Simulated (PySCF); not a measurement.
Finite-field polarisability of Sn⁺ (tin, charge +1)

[Kr] 4d10 5s2 5p1, 2P determinant. All numbers are calculated (PySCF 2.14, a scalar-relativistic core potential, in def2-QZVPPD with the def2 core potential (28 electrons)). Frozen: 4s2 4p6 4d10. Energy changes in a uniform field (μhartree):

```
axis  F (au)        HF       MP2      CCSD   CCSD(T)
   x  0.0027  -100.660   -99.054   -98.269   -98.266
   x  0.0054  -402.702  -396.279  -393.137  -393.125
   y  0.0025   -99.157   -97.755   -97.511   -97.537
   y   0.005  -396.944  -391.332  -390.347  -390.451
```

By symmetry the remaining axis equals x.

(1) Derive α along x at CCSD(T) from the two fields.

(2) And the mean polarisability at each level?

Answers

(1) With ΔE = −αF²/2 − γF⁴/24, α = −(16 ΔE(F) − ΔE(2F))/(6F²) = 26.96 bohr³.

(2) The components xx, yy, zz at CCSD(T) are 26.96, 31.20, 26.96, the third axis being equal by symmetry to one of the two computed. Means: HF 28.98, MP2 28.54, CCSD 28.37, CCSD(T) 28.37 bohr³.
